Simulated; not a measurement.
I$_{3}$Si, charge +1, singlet, at a GFN2-xTB geometry (a state made from the parent by changing its charge) (all electrons, no relativity).

The input:
Input:
```yaml
crystal:
  periodic: [false, false, false]
  atoms:
    - {symbol: I, position_ang: [-1.99594826, -1.35889980, 0.00189587]}
    - {symbol: Si, position_ang: [0.00000000, 0.00000000, -0.00000000]}
    - {symbol: I, position_ang: [2.17379142, -1.04770570, -0.08582139]}
    - {symbol: I, position_ang: [-0.17784317, 2.40660550, 0.08392551]}
basis:
  gaussian:
    orbitals: STO-3G
hamiltonian:
  xc: r2scan
total_charge: 1
```

Q: Estimate the number of basis functions that R2SCAN/STO-3G returns for this input.

A: 90

Q: What total energy does R2SCAN/STO-3G give?

A: -567223.5921 eV
